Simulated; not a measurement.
## Molecular dynamics of C$_{2}$H$_{9}$FOSi$_{2}$

Input file:

```yaml
crystal:
  periodic: [false, false, false]
  atoms:
    - { symbol: C, position_ang: [-0.113781, -0.623342, 1.979014] }
    - { symbol: Si, position_ang: [0.948238, -0.737899, 0.443536] }
    - { symbol: O, position_ang: [0.5243, -2.090099, -0.599378] }
    - { symbol: Si, position_ang: [0.599497, 1.114472, -0.834065] }
    - { symbol: C, position_ang: [-1.147139, 1.215371, -1.514022] }
    - { symbol: F, position_ang: [-2.201776, 0.978703, -0.623232] }
    - { symbol: H, position_ang: [0.05196, -1.563341, 2.513692] }
    - { symbol: H, position_ang: [-1.145084, -0.600264, 1.656271] }
    - { symbol: H, position_ang: [0.092914, 0.201254, 2.604461] }
    - { symbol: H, position_ang: [2.313811, -0.790801, 0.876251] }
    - { symbol: H, position_ang: [0.780424, -2.878821, -0.052236] }
    - { symbol: H, position_ang: [1.501515, 1.105089, -1.978195] }
    - { symbol: H, position_ang: [0.826186, 2.255437, -0.031784] }
    - { symbol: H, position_ang: [-1.243063, 2.273369, -1.889513] }
    - { symbol: H, position_ang: [-1.232519, 0.576657, -2.395229] }
basis:
  gaussian: { orbitals: STO-3G }
hamiltonian:
  xc: pbe0
md:
  timestep: 0.5
  n_steps: 250
  ensemble: nvt_langevin
  temperature: 700.0
  initial_velocities: maxwell_boltzmann
  seed: 527453
  friction: 0.005
  temperature_schedule:
    - { n_steps: 62, end_temperature: 700.0 }
    - { n_steps: 188, end_temperature: 175.0 }
scf:
  lower_state_search: "off"
```

Launched with:

```bash
$ dft run input.yaml --threads 1 --pin off --max-ram 2048MiB --backend cpu --events-out ev --progress --plain --runs-dir out
```

It goes on from the last frame of an earlier run, with new velocities.

Output, in part (one step line in 5, the closing report, with atoms numbered from 0):

```
md step     0: t =     0.00 fs  T =   653.3 K (target 700.0 K)  F+E_penalty+E_count = -22451.36932810 eV  E_kin = 1.266748 eV  (12 SCF iters)
md step     5: t =     2.50 fs  T =   507.4 K (target 700.0 K)  F+E_penalty+E_count = -22451.08637514 eV  E_kin = 0.983869 eV  (19 SCF iters)
md step    10: t =     5.00 fs  T =   474.6 K (target 700.0 K)  F+E_penalty+E_count = -22451.00384824 eV  E_kin = 0.920264 eV  (18 SCF iters)
md step    15: t =     7.50 fs  T =   359.7 K (target 700.0 K)  F+E_penalty+E_count = -22450.79693234 eV  E_kin = 0.697457 eV  (19 SCF iters)
md step    20: t =    10.00 fs  T =   332.4 K (target 700.0 K)  F+E_penalty+E_count = -22450.73232916 eV  E_kin = 0.644487 eV  (19 SCF iters)
md step    25: t =    12.50 fs  T =   397.9 K (target 700.0 K)  F+E_penalty+E_count = -22450.82073947 eV  E_kin = 0.771483 eV  (19 SCF iters)
md step    30: t =    15.00 fs  T =   370.3 K (target 700.0 K)  F+E_penalty+E_count = -22450.84348581 eV  E_kin = 0.718042 eV  (19 SCF iters)
md step    35: t =    17.50 fs  T =   486.5 K (target 700.0 K)  F+E_penalty+E_count = -22451.08148412 eV  E_kin = 0.943275 eV  (18 SCF iters)
md step    40: t =    20.00 fs  T =   465.3 K (target 700.0 K)  F+E_penalty+E_count = -22451.06230884 eV  E_kin = 0.902174 eV  (18 SCF iters)
md step    45: t =    22.50 fs  T =   413.7 K (target 700.0 K)  F+E_penalty+E_count = -22450.91584121 eV  E_kin = 0.802077 eV  (18 SCF iters)
md step    50: t =    25.00 fs  T =   443.1 K (target 700.0 K)  F+E_penalty+E_count = -22450.94589195 eV  E_kin = 0.859159 eV  (19 SCF iters)
md step    55: t =    27.50 fs  T =   358.5 K (target 700.0 K)  F+E_penalty+E_count = -22450.75605327 eV  E_kin = 0.695088 eV  (19 SCF iters)
md step    60: t =    30.00 fs  T =   439.1 K (target 700.0 K)  F+E_penalty+E_count = -22450.89068842 eV  E_kin = 0.851320 eV  (19 SCF iters)
md step    65: t =    32.50 fs  T =   297.7 K (target 693.0 K)  F+E_penalty+E_count = -22450.70168850 eV  E_kin = 0.577183 eV  (19 SCF iters)
md step    70: t =    35.00 fs  T =   347.1 K (target 679.1 K)  F+E_penalty+E_count = -22450.77569555 eV  E_kin = 0.672909 eV  (19 SCF iters)
md step    75: t =    37.50 fs  T =   457.0 K (target 665.1 K)  F+E_penalty+E_count = -22450.98982448 eV  E_kin = 0.886029 eV  (19 SCF iters)
md step    80: t =    40.00 fs  T =   478.4 K (target 651.1 K)  F+E_penalty+E_count = -22451.06694981 eV  E_kin = 0.927646 eV  (19 SCF iters)
md step    85: t =    42.50 fs  T =   413.8 K (target 637.2 K)  F+E_penalty+E_count = -22450.94988631 eV  E_kin = 0.802313 eV  (19 SCF iters)
md step    90: t =    45.00 fs  T =   329.0 K (target 623.2 K)  F+E_penalty+E_count = -22450.84914737 eV  E_kin = 0.637843 eV  (19 SCF iters)
md step    95: t =    47.50 fs  T =   334.8 K (target 609.2 K)  F+E_penalty+E_count = -22450.77081471 eV  E_kin = 0.649200 eV  (19 SCF iters)
md step   100: t =    50.00 fs  T =   510.6 K (target 595.3 K)  F+E_penalty+E_count = -22451.06729967 eV  E_kin = 0.990003 eV  (19 SCF iters)
md step   105: t =    52.50 fs  T =   436.3 K (target 581.3 K)  F+E_penalty+E_count = -22450.90081162 eV  E_kin = 0.845896 eV  (19 SCF iters)
md step   110: t =    55.00 fs  T =   512.1 K (target 567.4 K)  F+E_penalty+E_count = -22451.04747803 eV  E_kin = 0.992898 eV  (19 SCF iters)
md step   115: t =    57.50 fs  T =   429.3 K (target 553.4 K)  F+E_penalty+E_count = -22450.87821509 eV  E_kin = 0.832386 eV  (19 SCF iters)
md step   120: t =    60.00 fs  T =   536.2 K (target 539.4 K)  F+E_penalty+E_count = -22450.98964998 eV  E_kin = 1.039724 eV  (19 SCF iters)
md step   125: t =    62.50 fs  T =   485.7 K (target 525.5 K)  F+E_penalty+E_count = -22450.99379850 eV  E_kin = 0.941671 eV  (19 SCF iters)
md step   130: t =    65.00 fs  T =   441.7 K (target 511.5 K)  F+E_penalty+E_count = -22450.94170380 eV  E_kin = 0.856365 eV  (19 SCF iters)
md step   135: t =    67.50 fs  T =   462.1 K (target 497.5 K)  F+E_penalty+E_count = -22450.97704094 eV  E_kin = 0.895932 eV  (19 SCF iters)
md step   140: t =    70.00 fs  T =   448.2 K (target 483.6 K)  F+E_penalty+E_count = -22450.97797384 eV  E_kin = 0.869089 eV  (19 SCF iters)
md step   145: t =    72.50 fs  T =   430.7 K (target 469.6 K)  F+E_penalty+E_count = -22450.87364603 eV  E_kin = 0.835129 eV  (19 SCF iters)
md step   150: t =    75.00 fs  T =   475.3 K (target 455.7 K)  F+E_penalty+E_count = -22450.93982872 eV  E_kin = 0.921614 eV  (19 SCF iters)
md step   155: t =    77.50 fs  T =   373.7 K (target 441.7 K)  F+E_penalty+E_count = -22450.74357718 eV  E_kin = 0.724491 eV  (19 SCF iters)
md step   160: t =    80.00 fs  T =   397.3 K (target 427.7 K)  F+E_penalty+E_count = -22450.74914691 eV  E_kin = 0.770339 eV  (19 SCF iters)
md step   165: t =    82.50 fs  T =   418.5 K (target 413.8 K)  F+E_penalty+E_count = -22450.74178368 eV  E_kin = 0.811441 eV  (19 SCF iters)
md step   170: t =    85.00 fs  T =   391.9 K (target 399.8 K)  F+E_penalty+E_count = -22450.75194424 eV  E_kin = 0.759796 eV  (19 SCF iters)
md step   175: t =    87.50 fs  T =   479.1 K (target 385.8 K)  F+E_penalty+E_count = -22450.92642055 eV  E_kin = 0.928920 eV  (19 SCF iters)
md step   180: t =    90.00 fs  T =   420.0 K (target 371.9 K)  F+E_penalty+E_count = -22450.79128153 eV  E_kin = 0.814422 eV  (18 SCF iters)
md step   185: t =    92.50 fs  T =   477.4 K (target 357.9 K)  F+E_penalty+E_count = -22450.88081036 eV  E_kin = 0.925701 eV  (19 SCF iters)
md step   190: t =    95.00 fs  T =   433.8 K (target 343.9 K)  F+E_penalty+E_count = -22450.79970422 eV  E_kin = 0.841169 eV  (19 SCF iters)
md step   195: t =    97.50 fs  T =   477.3 K (target 330.0 K)  F+E_penalty+E_count = -22450.91315767 eV  E_kin = 0.925441 eV  (19 SCF iters)
md step   200: t =   100.00 fs  T =   480.3 K (target 316.0 K)  F+E_penalty+E_count = -22450.90072743 eV  E_kin = 0.931260 eV  (19 SCF iters)
md step   205: t =   102.50 fs  T =   421.9 K (target 302.1 K)  F+E_penalty+E_count = -22450.81883743 eV  E_kin = 0.818024 eV  (19 SCF iters)
md step   210: t =   105.00 fs  T =   382.8 K (target 288.1 K)  F+E_penalty+E_count = -22450.76568932 eV  E_kin = 0.742205 eV  (18 SCF iters)
md step   215: t =   107.50 fs  T =   370.5 K (target 274.1 K)  F+E_penalty+E_count = -22450.75868077 eV  E_kin = 0.718359 eV  (19 SCF iters)
md step   220: t =   110.00 fs  T =   354.3 K (target 260.2 K)  F+E_penalty+E_count = -22450.73786246 eV  E_kin = 0.686994 eV  (19 SCF iters)
md step   225: t =   112.50 fs  T =   494.5 K (target 246.2 K)  F+E_penalty+E_count = -22450.98176921 eV  E_kin = 0.958717 eV  (19 SCF iters)
md step   230: t =   115.00 fs  T =   461.2 K (target 232.2 K)  F+E_penalty+E_count = -22450.95518467 eV  E_kin = 0.894146 eV  (19 SCF iters)
md step   235: t =   117.50 fs  T =   527.0 K (target 218.3 K)  F+E_penalty+E_count = -22451.11306332 eV  E_kin = 1.021821 eV  (19 SCF iters)
md step   240: t =   120.00 fs  T =   411.7 K (target 204.3 K)  F+E_penalty+E_count = -22450.91977242 eV  E_kin = 0.798272 eV  (19 SCF iters)
md step   245: t =   122.50 fs  T =   375.5 K (target 190.4 K)  F+E_penalty+E_count = -22450.80880493 eV  E_kin = 0.728033 eV  (19 SCF iters)
md step   250: t =   125.00 fs  T =   351.7 K (target 176.4 K)  F+E_penalty+E_count = -22450.76327372 eV  E_kin = 0.681987 eV  (19 SCF iters)
Total energy: -22450.76329492 eV, -825.0503334144 hartree
Atom 0 at    -0.680996    -1.036703     1.507221 Å, force    -0.828934    -1.063047     0.218419 eV/Å
Atom 1 at     0.888861    -0.617301     0.473960 Å, force    -2.729601    -1.288938     0.414371 eV/Å
Atom 2 at     1.152404    -2.000661    -0.540121 Å, force     0.663546     0.045162     0.119479 eV/Å
Atom 3 at     0.517724     1.145870    -0.837278 Å, force    -1.998853     0.173323    -1.219279 eV/Å
Atom 4 at    -1.303783     1.225847    -1.634459 Å, force     0.924369    -3.068494     4.008056 eV/Å
Atom 5 at    -2.215503     1.234586    -0.525102 Å, force     0.133091    -0.277170    -0.427152 eV/Å
Atom 6 at    -1.659811    -1.098872     0.992195 Å, force     0.717766    -0.011907    -0.446777 eV/Å
Atom 7 at    -0.905205    -0.340102     2.318602 Å, force     0.600287     0.448986     0.064803 eV/Å
Atom 8 at    -0.583332    -2.026770     2.025951 Å, force     0.234611     0.763100    -0.591281 eV/Å
Atom 9 at     1.702707    -0.293885     1.576404 Å, force     1.564132     0.064789     0.419310 eV/Å
Atom 10 at     1.876486    -2.606152    -0.135070 Å, force    -0.422661     0.645846     0.178542 eV/Å
Atom 11 at     1.448926     1.097822    -1.920624 Å, force     0.446177     0.423221    -0.253213 eV/Å
Atom 12 at     0.518264     2.369307    -0.083726 Å, force     0.522869     0.217727     0.040203 eV/Å
Atom 13 at    -1.505723     2.105392    -2.135549 Å, force    -0.021938     3.104269    -2.256895 eV/Å
Atom 14 at    -1.555550     0.371234    -2.285720 Å, force     0.195139    -0.176867    -0.268588 eV/Å
Dipole moment:     0.460535    -0.026008     0.028741 e Å
```

The run went to its last step. The schedule's set-point averaged 350 K over the second half and the system 432 K, so it lags behind the ramp. A run of 0.12 ps of so small a system gives no equilibrium averages. Limits of this set-up: minimal basis.

The same pairs are bonded in the first frame and the last. Pairs count as bonded within 1.25 times the sum of covalent radii (0.12 Å more for H–H).

Last frame:

```xyz
15
Properties=species:S:1:pos:R:3
C -0.681 -1.037 1.507
Si 0.889 -0.617 0.474
O 1.152 -2.001 -0.540
Si 0.518 1.146 -0.837
C -1.304 1.226 -1.635
F -2.216 1.235 -0.525
H -1.660 -1.099 0.992
H -0.905 -0.340 2.319
H -0.583 -2.027 2.026
H 1.703 -0.294 1.576
H 1.877 -2.606 -0.135
H 1.449 1.098 -1.921
H 0.518 2.369 -0.084
H -1.506 2.105 -2.135
H -1.556 0.371 -2.286
```

The run took 12 min on 1 thread of Arm Neoverse V1, on a shared host, peak memory 0.1 GiB.
